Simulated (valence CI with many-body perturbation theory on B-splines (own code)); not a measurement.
Results of a calculation; reference values are marked as such.
**Energy levels of Ds¹⁰⁵⁺**

Method: configuration interaction combined with many-body perturbation theory (CI+MBPT): three valence electrons over a frozen Dirac-Fock core [He], radial functions for each j: 11 s, 11 p, 9 d, 7 f, 5 g, 2 h, 1 i, with the one-electron correlation potential Σ1 (screened to all orders), the two-electron term Σ2, the three-electron term Σ3, Breit, model QED; selected single and double excitations, second order for the rest (own B-spline code, finite nucleus).

No measured spectrum was set against this ion. As an estimate, large intervals hold to a few tenths of a per cent, small ones and those within an open d or f shell to about a per cent.

Levels 1 to 45 of 99, with energies above the lowest level, (2s^2 2p1/2) J=1/2. "Leading %" is the weight of the configuration and term that name the level; weights of strongly mixed levels are sums over their largest components and can fall short. In the jj column 3d3/2^4 stands for four electrons in 3d with j = 3/2.

```
No.  Configuration  Term    J  E (eV)  Leading %      g              Leading jj   Second component
  1         2s2.2p   2P°  1/2       0        100  0.530      2s^2 2p1/2 (100 %)                   
  2         2s.2p2    4P  1/2     512         46  1.888      2s 2p1/2^2 (100 %)     33 % 2s.2p2 2S
  3         2s2.2p   2P°  3/2   10341         99  1.249       2s^2 2p3/2 (99 %)                   
  4         2s.2p2    4P  3/2   10672         89  1.562  2s 2p1/2 2p3/2 (100 %)      7 % 2s.2p2 2D
  5         2s.2p2    2D  5/2   10708         66  1.233  2s 2p1/2 2p3/2 (100 %)     34 % 2s.2p2 4P
  6         2s.2p2    2D  3/2   10855         60  0.924  2s 2p1/2 2p3/2 (100 %)     40 % 2s.2p2 2P
  7         2s.2p2    2P  1/2   10861         67  1.274  2s 2p1/2 2p3/2 (100 %)     33 % 2s.2p2 4P
  8            2p3   2P°  3/2   11370         50  1.253    2p1/2^2 2p3/2 (99 %)       27 % 2p3 2D°
  9         2s.2p2    4P  5/2   21045         66  1.371      2s 2p3/2^2 (100 %)     34 % 2s.2p2 2D
 10         2s.2p2    2S  1/2   21245         67  1.862      2s 2p3/2^2 (100 %)     22 % 2s.2p2 4P
 11         2s.2p2    2P  3/2   21248         56  1.125      2s 2p3/2^2 (100 %)     33 % 2s.2p2 2D
 12            2p3   4S°  3/2   21610         56  1.393   2p1/2 2p3/2^2 (100 %)       44 % 2p3 2D°
 13            2p3   2D°  5/2   21622        100  1.106   2p1/2 2p3/2^2 (100 %)                   
 14            2p3   2P°  1/2   21737        100  0.530   2p1/2 2p3/2^2 (100 %)                   
 15         2s2.3s    2S  1/2   29389         98  1.946          2s^2 3s (98 %)                   
 16         2s2.3p   2P°  1/2   29541         96  0.620       2s^2 3p1/2 (96 %)                   
 17       2s.2p.3s   4P°  1/2   29701         87  2.339      2s 2p1/2 3s (99 %)  12 % 2s.2p.3s 2P°
 18       2s.2p.3s   4P°  3/2   29731         56  1.452     2s 2p1/2 3s (100 %)  44 % 2s.2p.3s 2P°
 19       2s.2p.3s   2P°  1/2   29809         96  0.555      2s 2p1/2 3s (98 %)                   
 20       2s.2p.3p    4D  1/2   29821         72  0.189  2s 2p1/2 3p1/2 (100 %)   22 % 2s.2p.3p 2P
 21       2s.2p.3p    4D  3/2   29849         38  1.006  2s 2p1/2 3p1/2 (100 %)   36 % 2s.2p.3p 2D
 22       2s.2p.3p    4P  1/2   29968         44  1.825   2s 2p1/2 3p1/2 (99 %)   32 % 2s.2p.3p 2S
 23         2p2.3s    4P  1/2   30296         44  1.949       2p1/2^2 3s (98 %)     32 % 2p2.3s 2S
 24         2p2.3p   2P°  1/2   30400         48  0.610    2p1/2^2 3p1/2 (98 %)    37 % 2p2.3p 4D°
 25            2p3   2P°  3/2   32065         50  1.246         2p3/2^3 (100 %)       28 % 2p3 2D°
 26         2s2.3p   2P°  3/2   32598         98  1.296       2s^2 3p3/2 (98 %)                   
 27         2s2.3d    2D  3/2   32686         98  0.763       2s^2 3d3/2 (98 %)                   
 28       2s.2p.3p    4P  3/2   32908         33  1.384  2s 2p1/2 3p3/2 (100 %)   26 % 2s.2p.3p 4D
 29       2s.2p.3p    2D  5/2   32941         43  1.260  2s 2p1/2 3p3/2 (100 %)   40 % 2s.2p.3p 4D
 30       2s.2p.3p    2D  3/2   32954         43  1.182  2s 2p1/2 3p3/2 (100 %)   26 % 2s.2p.3p 2P
 31       2s.2p.3p    2P  1/2   32959         45  1.357  2s 2p1/2 3p3/2 (100 %)   22 % 2s.2p.3p 2S
 32       2s.2p.3d   4F°  3/2   32982         65  0.587  2s 2p1/2 3d3/2 (100 %)  15 % 2s.2p.3d 2D°
 33       2s.2p.3d   2F°  5/2   33015         40  0.941  2s 2p1/2 3d3/2 (100 %)  35 % 2s.2p.3d 4F°
 34       2s.2p.3d   2P°  3/2   33035         30  1.058  2s 2p1/2 3d3/2 (100 %)  27 % 2s.2p.3d 2D°
 35       2s.2p.3d   4D°  1/2   33042         51  0.466  2s 2p1/2 3d3/2 (100 %)  44 % 2s.2p.3d 2P°
 36         2s2.3d    2D  5/2   33329         98  1.166       2s^2 3d5/2 (98 %)                   
 37         2p2.3p   2P°  3/2   33478         37  1.294    2p1/2^2 3p3/2 (97 %)    18 % 2p2.3p 4D°
 38         2p2.3d    2D  3/2   33546         44  0.762    2p1/2^2 3d3/2 (98 %)     31 % 2p2.3d 4F
 39       2s.2p.3d   4P°  5/2   33628         33  1.280  2s 2p1/2 3d5/2 (100 %)  31 % 2s.2p.3d 4D°
 40       2s.2p.3d   2F°  7/2   33661         44  1.177  2s 2p1/2 3d5/2 (100 %)  34 % 2s.2p.3d 4F°
 41       2s.2p.3d   2F°  5/2   33678         43  1.053  2s 2p1/2 3d5/2 (100 %)  28 % 2s.2p.3d 2D°
 42       2s.2p.3d   2P°  3/2   33686         39  1.148   2s 2p1/2 3d5/2 (99 %)  29 % 2s.2p.3d 2D°
 43         2p2.3d    2D  5/2   34195         38  1.166    2p1/2^2 3d5/2 (98 %)     17 % 2p2.3d 4D
 44         2s2.4s    2S  1/2   39227         98  1.973          2s^2 4s (98 %)                   
 45         2s2.4p   2P°  1/2   39284         98  0.637       2s^2 4p1/2 (98 %)
```

The ionisation energy to 2s2 1S_0 of the next ion comes out as 50641 eV (NIST: 50700 ± 600 eV (theoretical)). All 99 levels together are meant to be complete up to 42030 eV.

Cost: the calculation behind this took 1.7 min on one thread of Intel Xeon Platinum 8488C (Sapphire Rapids). The host was shared with other jobs.
